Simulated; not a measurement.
Input file for `CBC(Cl)Br`:

```yaml
crystal:
  periodic: [false, false, false]
  atoms:
    - {symbol: C, position_ang: [-1.170664, 0.407025, -0.580693]}
    - {symbol: B, position_ang: [0.189506, -0.339042, -0.499164]}
    - {symbol: C, position_ang: [1.004280, -0.477375, 0.828734]}
    - {symbol: Cl, position_ang: [0.227238, -0.212304, 2.369831]}
    - {symbol: Br, position_ang: [2.055803, 1.102047, 0.214253]}
    - {symbol: H, position_ang: [-1.302774, 0.940474, -1.523907]}
    - {symbol: H, position_ang: [-1.367885, 1.080990, 0.254440]}
    - {symbol: H, position_ang: [-1.951216, -0.367679, -0.560094]}
    - {symbol: H, position_ang: [0.660178, -0.916957, -1.436080]}
    - {symbol: H, position_ang: [1.738635, -1.268279, 0.935680]}
basis:
  gaussian: {orbitals: def2-TZVPP}
correlation: {method: ccsd_t}
```

```sh
$ dft run in.yaml --threads 4 --pin off --events-out ev --progress --plain --max-ram 10444MiB
```

Output of the program, abridged:

```
Functional definition: HF
1525 factors; integrals over basis functions are off by at most 9.6e-4 eV
mean field evaluation 1: about -85312.5970 eV, gradient 3.0e1 eV
mean field evaluation 2: about -85312.8478 eV, gradient 3.0e1 eV
mean field evaluation 4: about -85315.4784 eV, gradient 3.3e0 eV
mean field evaluation 8: about -85315.5307 eV, gradient 3.4e-1 eV
mean field -85315.53154028 eV, -3135.2879551608 hartree, gradient 7.8e-6 eV, S^2 0.000000; 0 other end points of the search recorded, 0 dependent functions left out
17 core orbitals not correlated: weight in the atoms' cores, before any rotation towards them, 1.000 or more for the frozen orbitals, at most 0.000 for the correlated occupied ones
reference -85315.53154028 eV, -3135.2879551608 hartree; 20, 20 occupied and 216, 216 virtual orbitals, 1525 factors
second order -24.99169213 eV of doubles, -0.00000000 eV of singles
cycle   1  -25.53704875 eV  change   -5.5e-1 eV  update   1.1e-1
cycle   2  -26.14219567 eV  change   -6.1e-1 eV  update   3.0e-2
cycle   3  -26.25847682 eV  change   -1.2e-1 eV  update   1.5e-2
cycle   4  -26.24615522 eV  change    1.2e-2 eV  update   3.5e-3
cycle   5  -26.24549921 eV  change    6.6e-4 eV  update   1.6e-3
cycle   6  -26.24556410 eV  change   -6.5e-5 eV  update   5.1e-4
cycle   7  -26.24531295 eV  change    2.5e-4 eV  update   2.3e-4
cycle   8  -26.24532210 eV  change   -9.1e-6 eV  update   8.0e-5
cycle   9  -26.24535329 eV  change   -3.1e-5 eV  update   3.0e-5
perturbative correction -1.09502611 eV, -0.0402414672 hartree
Total energy: -85342.87191967 eV, -3136.2926955717 hartree
```

Hardware: 4 threads of an Arm Neoverse V1 on a shared host. Wall time 4.5 min, peak host memory 5.7 GiB.

The correlation energy is -27.340 eV, 4.0 % of it from (T); the T1 diagnostic reads 0.0099.
